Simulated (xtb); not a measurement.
C$_{2}$H$_{6}$Al$_{2}$F$_{4}$, singlet, geometry from GFN2-xTB (such geometries of metal compounds can be far from the true shape); GFN2-xTB (xtb 6.7.1).

The xtb input:
```
$ xtb mol.xyz --gfn 2 --chrg 0 --uhf 0 --json

# file mol.xyz
14

Al     1.25537555    -0.04520550     0.01841484
Al    -1.25542875     0.04521618     0.01430249
C     -0.08384632     1.75854606    -0.19075182
H      0.88234424     2.03687963     0.27891306
H     -0.80184652     2.46316570     0.25456678
H     -0.00085581     2.03168938    -1.24984540
F      1.95803689     0.04930675     1.50313152
F      2.19298523     0.17648401    -1.31401683
C      0.08446437    -1.75867018    -0.18932952
H     -0.88324881    -2.03669797     0.27737232
H      0.80101176    -2.46299805     0.25878191
H      0.00491839    -2.03250526    -1.24850878
F     -1.96291507    -0.04832707     1.49678753
F     -2.18870037    -0.17734453    -1.32102635
```

What the program printed (banner, timings and long lists left out):

```
   ID    Z sym.   atoms
    1   13 Al     1, 2
    2    6 C      3, 9
    3    1 H      4-6, 10-12
    4    9 F      7, 8, 13, 14

           -------------------------------------------------
          |                Calculation Setup                |
           -------------------------------------------------

           -------------------------------------------------
          |                 G F N 2 - x T B                 |
           -------------------------------------------------

          ...................................................
          :                      SETUP                      :
          :.................................................:
          :  # basis functions                  50          :
          :  # atomic orbitals                  48          :
          :  # shells                           24          :
          :  # electrons                        48          :
          :  max. iterations                   250          :
          :  Hamiltonian                  GFN2-xTB          :
          :  restarted?                      false          :
          :  GBSA solvation                  false          :
          :  PC potential                    false          :
          :  electronic temp.          300.0000000     K    :
          :  accuracy                    1.0000000          :
          :  -> integral cutoff          0.2500000E+02      :
          :  -> integral neglect         0.1000000E-07      :
          :  -> SCF convergence          0.1000000E-05 Eh   :
          :  -> wf. convergence          0.1000000E-03 e    :
          :  Broyden damping             0.4000000          :
          :  net charge                          0          :
          :  unpaired electrons                  0          :
          ...................................................

 iter      E             dE          RMSdq      gap      omega  full diag
   1    -28.8271742 -0.288272E+02  0.917E+00    6.41       0.0  T
   2    -28.9048337 -0.776595E-01  0.472E+00    6.10       1.0  T
   3    -28.9234429 -0.186092E-01  0.286E+00    6.17       1.0  T
   4    -28.9261319 -0.268897E-02  0.198E+00    6.15       1.0  T
   5    -28.9278601 -0.172823E-02  0.307E-01    6.21       1.0  T
   6    -28.9278882 -0.280787E-04  0.326E-01    6.15       1.0  T
   7    -28.9281814 -0.293228E-03  0.112E-01    6.17       1.0  T
   8    -28.9281364  0.450158E-04  0.147E-01    6.17       1.0  T
[...]
         :: total energy             -28.758324071693 Eh    ::
[...]
 Mol. C8AA /au·bohr⁸  :     100629.306979
 Mol. α(0) /au        :         81.729837

Wiberg/Mayer (AO) data.
largest (>0.10) Wiberg bond orders for each atom

 ---------------------------------------------------------------------------
     #   Z sym  total        # sym  WBO       # sym  WBO       # sym  WBO
 ---------------------------------------------------------------------------
     1  13 Al   3.954 --     8 F    1.167     7 F    1.165     9 C    0.687
                             3 C    0.432     2 Al   0.192     4 H    0.102
     2  13 Al   3.954 --    14 F    1.167    13 F    1.165     3 C    0.687
                             9 C    0.432     1 Al   0.192    10 H    0.102
     3   6 C    3.941 --     6 H    0.912     5 H    0.889     4 H    0.831
                             2 Al   0.687     1 Al   0.432
     4   1 H    0.983 --     3 C    0.831     1 Al   0.102
     5   1 H    0.989 --     3 C    0.889
     6   1 H    0.990 --     3 C    0.912
     7   9 F    1.256 --     1 Al   1.165
     8   9 F    1.251 --     1 Al   1.167
     9   6 C    3.941 --    12 H    0.912    11 H    0.889    10 H    0.831
                             1 Al   0.687     2 Al   0.432
    10   1 H    0.983 --     9 C    0.831     2 Al   0.102
    11   1 H    0.989 --     9 C    0.889
    12   1 H    0.990 --     9 C    0.912
    13   9 F    1.256 --     2 Al   1.165
    14   9 F    1.251 --     2 Al   1.167
 ---------------------------------------------------------------------------

Topologies differ in total number of bonds
Writing topology from bond orders to xtbtopo.mol

molecular dipole:
                 x           y           z       tot (Debye)
 q only:        0.000      -0.000      -0.240
   full:        0.000      -0.000      -0.267       0.678
molecular quadrupole (traceless):
                xx          xy          yy          xz          yz          zz
 q only:      -11.310      -1.161      15.859      -0.011      -0.009      -4.548
  q+dip:      -13.851      -0.887      19.105      -0.014      -0.009      -5.254
   full:      -13.035      -2.089      20.328      -0.009      -0.012      -7.293

           -------------------------------------------------
          | TOTAL ENERGY              -28.758324071693 Eh   |
          | GRADIENT NORM               0.000043169973 Eh/α |
          | HOMO-LUMO GAP               6.184033693396 eV   |
           -------------------------------------------------

normal termination of xtb
```
